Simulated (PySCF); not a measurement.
**Stretching At₂⁺**

Set-up: PySCF, scalar-relativistic core potentials, basis sets At def2-SVP with ECP60. Energies in eV from At⁺ + At in their ground configurations at the same level. State: ²Πg (doublet), unpaired electrons π ↑.

All columns are PBE0.

| R (Å) | E (eV) | HOMO (eV) | LUMO (eV) | Mayer bond order | ⟨S²⟩ |
| --- | --- | --- | --- | --- | --- |
| 2.406 | -1.133 | -12.32 | -10.69 | 1.62 | 0.75 |
| 2.518 | -2.015 | -12.44 | -10.83 | 1.60 | 0.75 |
| 2.630 | -2.474 | -12.55 | -10.95 | 1.58 | 0.75 |
| 2.714 | -2.627 | -12.62 | -11.04 | 1.57 | 0.75 |
| 2.798 | -2.663 | -12.69 | -11.11 | 1.56 | 0.75 |
| 2.882 | -2.616 | -12.75 | -11.18 | 1.55 | 0.75 |
| 2.994 | -2.466 | -12.81 | -11.26 | 1.54 | 0.75 |
| 3.134 | -2.193 | -12.87 | -11.34 | 1.53 | 0.75 |
| 3.302 | -1.813 | -12.92 | -11.41 | 1.52 | 0.75 |
| 3.526 | -1.299 | -12.95 | -11.47 | 1.51 | 0.75 |

These are scalar-relativistic numbers at best; spin–orbit coupling would shift them, the dissociation energy most. The state is the lowest determinant that a PBE0 search found; another state may lie lower at other levels.
